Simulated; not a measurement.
Cu(SMe2)(N(SiH3)2) (C2H12CuNSSi2), 19 atoms. Hardware: 4 threads of Arm Neoverse V1 on a shared host.

The 6-31G sets use Cartesian d functions. Correlated methods freeze 27 core orbitals.

Question: How many basis functions does each of these runs have, and roughly what does it cost? r2SCAN-D4/def2-SVP, charge -1 doublet at the geometry of the charge 0 singlet, energy, from earlier orbitals; PBE0-D4/def2-TZVP, charge 1 doublet at the geometry of the charge 0 singlet, energy; PBE-D4/def2-SVP, charge 0 triplet, energy with a search over starts; CCSD(T)/def2-SVP, charge 0 singlet, energy, from earlier orbitals; PBE0-D4/def2-SVP, charge 0 unrestricted singlet, energy with a search over starts; PBE-D4/def2-TZVP, charge 0 unrestricted singlet, energy, from earlier orbitals; r2SCAN-D4/def2-SVP, charge 0 singlet, relaxation, 10 steps; r2SCAN-D4/def2-TZVP, charge 0 unrestricted singlet, energy, from earlier orbitals; revPBE-D4/def2-TZVP, charge 0 singlet, energy, from earlier orbitals; MP2/def2-TZVP, charge 0 triplet, energy, from earlier orbitals; B3LYP-D4/6-31G, charge 0 triplet, energy; PBE-D4/def2-SVP, charge 0 singlet, energy, from earlier orbitals.

Answer: Other jobs shared the machine, so times can vary by a factor of up to 3. A dash marks memory too small to be measured apart from the calling script's.

```json
{"run": "PBE-D4/def2-SVP, charge 0 singlet, energy, from earlier orbitals", "functions": "187", "fitting or Cholesky vectors": "2165", "wall time": "3.4 s", "peak host memory (GiB)": "–"}
{"run": "revPBE-D4/def2-TZVP, charge 0 singlet, energy, from earlier orbitals", "functions": "321", "fitting or Cholesky vectors": "2261", "wall time": "6 s", "peak host memory (GiB)": "–"}
{"run": "PBE0-D4/def2-SVP, charge 0 unrestricted singlet, energy with a search over starts", "functions": "187", "fitting or Cholesky vectors": "1888", "wall time": "8.5 s", "peak host memory (GiB)": "1"}
{"run": "PBE-D4/def2-TZVP, charge 0 unrestricted singlet, energy, from earlier orbitals", "functions": "321", "fitting or Cholesky vectors": "2261", "wall time": "12 s", "peak host memory (GiB)": "0.74"}
{"run": "B3LYP-D4/6-31G, charge 0 triplet, energy", "functions": "119", "fitting or Cholesky vectors": "1473", "wall time": "12 s", "peak host memory (GiB)": "–"}
{"run": "r2SCAN-D4/def2-SVP, charge -1 doublet at the geometry of the charge 0 singlet, energy, from earlier orbitals", "functions": "187", "fitting or Cholesky vectors": "2165", "wall time": "19 s", "peak host memory (GiB)": "–"}
{"run": "PBE-D4/def2-SVP, charge 0 triplet, energy with a search over starts", "functions": "187", "fitting or Cholesky vectors": "2165", "wall time": "19 s", "peak host memory (GiB)": "–"}
{"run": "r2SCAN-D4/def2-TZVP, charge 0 unrestricted singlet, energy, from earlier orbitals", "functions": "321", "fitting or Cholesky vectors": "2261", "wall time": "27 s", "peak host memory (GiB)": "0.86"}
{"run": "PBE0-D4/def2-TZVP, charge 1 doublet at the geometry of the charge 0 singlet, energy", "functions": "321", "fitting or Cholesky vectors": "2311", "wall time": "34 s", "peak host memory (GiB)": "1.7"}
{"run": "MP2/def2-TZVP, charge 0 triplet, energy, from earlier orbitals", "functions": "321", "fitting or Cholesky vectors": "2311", "wall time": "36 s", "peak host memory (GiB)": "1.6"}
{"run": "r2SCAN-D4/def2-SVP, charge 0 singlet, relaxation, 10 steps", "functions": "187", "fitting or Cholesky vectors": "2165", "wall time": "50 s", "peak host memory (GiB)": "–"}
{"run": "CCSD(T)/def2-SVP, charge 0 singlet, energy, from earlier orbitals", "functions": "187", "fitting or Cholesky vectors": "1888", "wall time": "1.8 min", "peak host memory (GiB)": "2.3"}
```
